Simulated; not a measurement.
Calculated with an electronic-structure code (gas phase, PBE0-D4/def2-TZVP geometries, no zero-point term in ΔE). CCSD(T)/CBS adds triple-zeta CCSD(T) − MP2 to the extrapolated MP2 energy (def2 sets, frozen cores). For Ge outer-core shells are correlated without core-valence functions, which leaves a few kJ/mol of doubt a bond. Scalar relativity is left out up to krypton. Each species was taken in one conformer, which may not be the lowest.

`CSSS` + `C[CH2][Ge][OH]` → `C[CH2][Ge][O]C` + `SSS`  (substitution at a C–S bond)

```csv
species,CCSD(T)/CBS(def2) energy (Eh)
`CSSS`,-1233.79066
`C[CH2][Ge][OH]`,-2231.01233
`C[CH2][Ge][O]C`,-2270.25348
`SSS`,-1194.52715
```

(1) Work out ΔE.

Largest T1 diagnostic among the species: 0.014.

## Answers

(1) ΔE = (-2270.25348) + (-1194.52715) − (-1233.79066) − (-2231.01233) = 0.02236 Eh = +58.7 kJ/mol.

Leaving LDA and LC-ωPBE aside and taking each functional with its dispersion term where it has one, the values, not all of them listed here, spread over 8.1 kJ/mol, from CAM-B3LYP-D4 to revPBE-D4. At CCSD(T), def2-SVP lies −21.9 kJ/mol from the extrapolated value and def2-TZVPP −3.7 kJ/mol. In def2-TZVPP, CCSD(T) changes the Hartree–Fock value by +9.8 kJ/mol (the triples alone add +2.0 kJ/mol) and MP2 changes it by +17.3 kJ/mol.

Wall-clock times of runs on species here: PBE0-D4/def2-TZVP vibrational analysis (4 runs), 34 s to 2.7 min each. They ran on 2 to 4 threads of various AMD EPYC, Arm Neoverse and Intel Xeon processors, plus one NVIDIA H100 GPU for one of the runs. Shared hosts and GPUs; development build.
